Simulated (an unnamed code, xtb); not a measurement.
One start relaxed at several levels (xtb for GFN2-xTB, else the unnamed code in def2-TZVP; the unnamed code runs restricted): H6O3Si2 (intended: SMILES O[Si](O)(O)[SiH3]), torsions set: H6-O1-Si2-Si5 = 120 deg, Si5-Si2-O3-H7 = -60 deg, Si5-Si2-O4-H8 = 0 deg.

```xyz
11

O      1.3666     0.7514     1.4601
Si     0.0339    -0.0270     0.7091
O     -0.1335    -1.6107     1.3505
O     -1.3975     0.8716     1.0126
Si     0.3906    -0.1474    -1.4944
H      0.9774     1.5507     1.8964
H     -0.9114    -1.9956     0.8734
H     -1.7301     1.1276     0.1156
H      0.5390     1.2106    -2.0385
H      1.6170    -0.9173    -1.7488
H     -0.7522    -0.8137    -2.1361
```
Charge 0, spin multiplicity 1.

Bonds are judged by distance (1.2 times the sum of covalent radii, 1.32 for bridging hydrogen, 1.5 where pieces are held stiffly; atoms across a flat four-ring of two O, N, S or halogen bridges, and doubly bridged s-block atoms, are not joined).

| level | first stationary point | lowering from it (kcal/mol) | final structure | point group | O–Si bonds (Å) | Si–Si bonds (Å) | O–H bonds (Å) | lowest mode (cm⁻¹) | rough cost (core-s, shared machine) |
|---|---|---|---|---|---|---|---|---|---|
| GFN2-xTB | very flat minimum (lowest mode 19 cm⁻¹; its symmetry is not resolved) | 0.0 | same bonds | C1 | 1.627 to 1.644 | 2.284 | 0.952 to 0.955 | 19 | - |
| PBE | minimum | 0.0 | same bonds | C1 | 1.653 to 1.667 | 2.349 | 0.970 to 0.972 | 89 | 200 |
| PBE0 | minimum | 0.0 | same bonds | C1 | … | … | … | 91 | 500 |

Q: Estimate the withheld PBE0 entries.

A: 
- PBE0, O–Si bonds (Å): 1.635 to 1.647
- PBE0, Si–Si bonds (Å): 2.340
- PBE0, O–H bonds (Å): 0.958 to 0.960
